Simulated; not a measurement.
`N[CH2][Zn][AsH2]` + CH₃OH → `CO[AsH2]` + `N[CH2][ZnH]` at 500 K and 1 bar (cleavage of the As–Zn bond).

Gas-phase electronic energies from the program, PBE0-D4/def2-TZVP geometries. CCSD(T)/CBS is the MP2 limit (def2-TZVPP, def2-QZVPP) plus CCSD(T) − MP2 in def2-TZVPP, frozen cores. This one scheme is used for every species. For As outer-core shells are correlated without core-valence functions, which leaves a few kJ/mol of doubt a bond. Scalar relativity is left out up to krypton. Each species was taken in one conformer, which may not be the lowest.

```json
{"species": "`N[CH2][Zn][AsH2]`", "CCSD(T)/CBS energy (Eh)": "-4109.74179", "H − E (kJ/mol)": "228.9", "S (J/(mol·K))": "444.4"}
{"species": "CH₃OH", "CCSD(T)/CBS energy (Eh)": "-115.61712", "H − E (kJ/mol)": "157.0", "S (J/(mol·K))": "265.4"}
{"species": "`CO[AsH2]`", "CCSD(T)/CBS energy (Eh)": "-2351.21577", "H − E (kJ/mol)": "183.5", "S (J/(mol·K))": "338.9"}
{"species": "`N[CH2][ZnH]`", "CCSD(T)/CBS energy (Eh)": "-1874.10358", "H − E (kJ/mol)": "190.3", "S (J/(mol·K))": "341.3"}
```

H − E and S are ideal-gas, rigid-rotor, harmonic terms from PBE0-D4/def2-TZVP, for one conformer and one mirror image of each species. 1 Eh = 2625.50 kJ/mol, R = 8.31446 J/(mol·K).

Question: By hand: ΔE, ΔH, ΔS and ΔG.

Answer: ΔE = (-2351.21577) + (-1874.10358) − (-4109.74179) − (-115.61712) = 0.03956 Eh = 103.9 kJ/mol. Δ(H − E) = 183.5 + 190.3 − 228.9 − 157.0 = -12.1, so ΔH = 91.8 kJ/mol. ΔS = 338.9 + 341.3 − 444.4 − 265.4 = -29.6 J/(mol·K). ΔG = 91.8 − 500 × (-29.6)/1000 = 106.6 kJ/mol.

Question: By hand: the equilibrium constant, and the temperature at which ΔG would vanish if ΔH and ΔS stayed fixed.

Answer: log₁₀ K = −ΔG/(RT ln 10) = -11.1. ΔH and −TΔS have one sign here, so there is no such temperature.

ΔH outweighs TΔS. A doubt of 5 kJ/mol in ΔE shifts log₁₀ K by 0.5 here. Other conformers and mirror images would add mixing entropy, several J/(mol·K) or more a flexible species. Modes under 60 cm⁻¹, often nearly free rotors, make the harmonic entropy too high. These are equilibria of isolated gas molecules and say nothing of rates. Largest T1 diagnostic: 0.014 (customary marks: 0.02 for closed shells, 0.045 for open ones).

Wall times of runs on species here (6 to 10 atoms): PBE0-D4/def2-TZVPP single point (4 runs), 1.2 to 4.9 s each on 2 to 4 threads; MP2/def2-QZVPP single point, 16 s on 2 threads; PBE0-D4/def2-TZVP relaxation (4 runs), 6 s to 2.4 min each on 2 to 4 threads; CCSD(T)/def2-TZVPP single point (2 runs), 6.5 to 51 s each on 2 threads; CCSD(T)/def2-QZVPP single point, 87 s on 2 threads; PBE0-D4/def2-TZVP vibrational analysis (4 runs), 29 s to 3.2 min each on 2 to 4 threads. They ran on Arm Neoverse V1 or Arm Neoverse V2 (where recorded). Some hosts were shared, so the times are rough. The program was a development build.
